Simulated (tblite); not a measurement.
C₈H₉ (SMILES Cc1[c]cc(C)cc1), doublet, geometry from GFN2-xTB; GFN1-xTB with ALPB(water) (tblite).

The tblite input:
```
$ tblite run mol.xyz --method gfn1 --charge 0 --spin 1 --alpb water --json tblite.json --no-restart

# file mol.xyz
17

C      2.91742590    -0.17673223     0.31672927
C      1.42943026    -0.08869902     0.16920062
C      0.80206715    -0.24088714    -1.06956699
C     -0.57238860    -0.14711991    -1.18853431
C     -1.38289773     0.10145606    -0.08961078
C     -2.87338756     0.18291683    -0.22275864
C     -0.76540901     0.25573044     1.15673240
C      0.58853417     0.15451996     1.22260028
H      3.37915226    -0.51513385    -0.60763733
H      3.17866171    -0.86730227     1.11669960
H      3.32692235     0.80022219     0.57312665
H      1.40921459    -0.43478628    -1.94365835
H     -1.02814033    -0.27008641    -2.16142229
H     -3.31720484     0.66572598     0.64450429
H     -3.29692110    -0.81842769    -0.31004307
H     -3.14799907     0.74228954    -1.11539295
H     -1.36393282     0.45038901     2.03507240
```

Task: What does tblite print? Leave out banner, timings and long lists.

Result: 
```
xTB calculator
 | screened Coulomb repulsion
 | Coulomb electrostatics
 |  * isotropic Klopman-Ohno-Mataga-Nishimoto electrostatics
 |  * onsite third-order electrostatics
 | DFT-D3(BJ) dispersion correction
 | Interactions (3)
 | [1] alpb/gbsa reaction field model
 | [2] cds contribution to solvation
 | [3] empirical free energy shift and standard state/solvent correction

halogen bonding energy    0.0000000000000E+00 Eh
repulsion energy          3.8603744749015E-01 Eh
dispersion energy        -7.4120026699384E-03 Eh
interaction energy        8.5600283242478E-04 Eh
number of electrons       4.1000000000000E+01 e
integral cutoff           1.9731147476801E+01 bohr

------------------------------------------------------------
  cycle        total energy    energy error   density error
------------------------------------------------------------
      1     -21.66432992336  -2.2043811E+01   6.5602452E-01
      2     -21.66732027610  -2.9903527E-03   3.9403669E-01
      3     -21.66685181347   4.6846263E-04   1.2506069E-02
      4     -21.66746346339  -6.1164992E-04   1.3044606E-03
      5     -21.66747006693  -6.6035455E-06   3.1537663E-04
      6     -21.66747025181  -1.8487884E-07   8.3633726E-05
      7     -21.66747026400  -1.2189268E-08   1.8680256E-05
------------------------------------------------------------

electronic energy        -2.2046951711652E+01 Eh
total energy             -2.1667470263999E+01 Eh

Post processing:
 | Mayer-Wiberg bond orders

[Info] JSON dump of results written to 'tblite.json'
```
